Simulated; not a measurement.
`[GeH3][SbH2]` + `BO[SiH2]SC` → `BO[SiH2][GeH3]` + `C[S][SbH2]`  (redistribution)

Computed with an electronic-structure code on PBE0-D4/def2-TZVP structures; ΔE is electronic, products minus reactants. CBS: MP2 limit from def2 TZ/QZ plus the TZ coupled-cluster correction, frozen cores. Functionals use def2-TZVPP. def2 core potentials past Kr. For Ge, Sb outer-core shells are correlated without core-valence functions, which leaves a few kJ/mol of doubt a bond. Scalar relativity is left out up to krypton. One conformer a species, not always the lowest.

`[GeH3][SbH2]`:

Cartesian coordinates in Å:
```
Ge 0.615 0.415 -0.617
Sb -0.307 -1.203 1.227
H -0.449 1.404 -1.117
H 1.800 1.205 -0.037
H 1.121 -0.421 -1.805
H -1.061 0.098 2.039
H -1.719 -1.498 0.310
```

`BO[SiH2]SC`:

```xyz
12

B     1.646    0.997    1.021
O     0.604    0.300    1.515
Si   -0.976    0.214    1.012
S    -1.347   -1.512   -0.140
C    -0.400   -1.083   -1.631
H     1.490    1.723    0.073
H     2.715    0.866    1.546
H    -1.824    0.110    2.218
H    -1.257    1.434    0.212
H    -0.623   -1.847   -2.375
H     0.671   -1.090   -1.430
H    -0.701   -0.111   -2.020
```

`BO[SiH2][GeH3]`:

Cartesian coordinates in Å:
```
B 1.347 0.394 -1.601
O 1.635 0.077 -0.326
Si 0.678 -0.248 0.996
Ge -1.650 -0.120 0.496
H 2.257 0.579 -2.358
H 0.199 0.485 -1.957
H 1.034 -1.610 1.470
H 1.039 0.734 2.050
H -2.056 -1.138 -0.580
H -2.052 1.286 0.025
H -2.431 -0.440 1.784
```

`C[S][SbH2]`:

Cartesian coordinates in Å:
```
C -0.902 -0.291 1.161
S -0.431 -0.813 -0.511
Sb 1.273 0.834 -0.985
H -1.305 0.722 1.169
H -0.067 -0.364 1.857
H -1.685 -0.979 1.482
H 2.403 -0.289 -1.609
H 0.715 1.180 -2.564
```

```
         species  ωB97X-V energy (Eh)
  `[GeH3][SbH2]`          -2320.04206
    `BO[SiH2]SC`           -830.10551
`BO[SiH2][GeH3]`          -2470.62657
    `C[S][SbH2]`           -679.49716
```

**Question.** Work out ΔE.

**Answer.** ΔE = (-2470.62657) + (-679.49716) − (-2320.04206) − (-830.10551) = 0.02384 Eh = +62.6 kJ/mol. CCSD(T)/CBS gives +61.6 kJ/mol.

Largest T1 diagnostic among the species: 0.013.

From PBE to PBE0 (25 % exact exchange), in def2-TZVPP and without D4, ΔE moves by +4.4 kJ/mol.

Wall-clock times of runs on species here (7 to 12 atoms): PBE0-D4/def2-TZVPP single point (4 runs), 2.3 to 6 s each on 2 to 4 threads; wB97X-V/def2-TZVPP single point (4 runs), 7.5 to 14 s each on 2 to 4 threads; PBE0-D4/def2-TZVP relaxation (4 runs), 14 to 77 s each on 2 to 4 threads; PBE0-D4/def2-TZVP vibrational analysis (2 runs), 70 s to 2.2 min each on 2 threads; CCSD(T)/def2-TZVPP single point (4 runs), 54 s to 5.4 min each on 2 to 4 threads. They ran on various Arm Neoverse processors. The hosts were shared, and the program was a development build.
